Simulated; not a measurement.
Results of a calculation; reference values are marked as such.
The bohrium ion Bh9+, configuration [Rn] 5f12. Code: a radial shooting solver on a logarithmic mesh with Libxc functionals. Model: scalar-relativistic Kohn-Sham, LDA (Slater exchange, VWN5 correlation), spin-polarised, spherical densities, finite nucleus; open shells are filled with parallel spins first (spin-orbit coupling, left out, can overturn this in heavy ions); Fermi nuclear charge, rms radius 5.97 fm (estimated from 0.836 A^(1/3) + 0.57 fm).

Unscreened Slater integrals over Kohn-Sham orbitals (cm^-1). They are taken over the spin-up orbitals. Empty in this configuration: 6d.

integral    value
F0(6p,6p)  162290
F2(6p,6p)   89833
F0(6p,5f)  187490
F2(6p,5f)   78943
G2(6p,5f)   39582
G4(6p,5f)   31645
F0(6p,6s)  175320
G1(6p,6s)  106950
F0(6p,6d)  143410
F2(6p,6d)   75116
G1(6p,6d)   86694
G3(6p,6d)   55713
F0(5f,5f)  251470
F2(5f,5f)  128630
F4(5f,5f)   85791
F6(5f,5f)   63745
F0(5f,6s)  214070
G3(5f,6s)   58122
F0(5f,6d)  158000
F2(5f,6d)   54881
F4(5f,6d)   29221
G1(5f,6d)   20245
G3(5f,6d)   18659
G5(5f,6d)   15235
F0(6s,6s)  194440
F0(6s,6d)  150870
G2(6s,6d)   45727
F0(6d,6d)  131200
F2(6d,6d)   72443
F4(6d,6d)   50019

Derived for the open shells (J is the average intra-shell exchange parameter used in DFT+U). 5f: F4/F2 = 0.667, F6/F2 = 0.496, J = (286 F2 + 195 F4 + 250 F6)/6435 = 10790 cm^-1.

Cost: the run behind this took 0.32 s of wall time on one thread (processor not recorded).
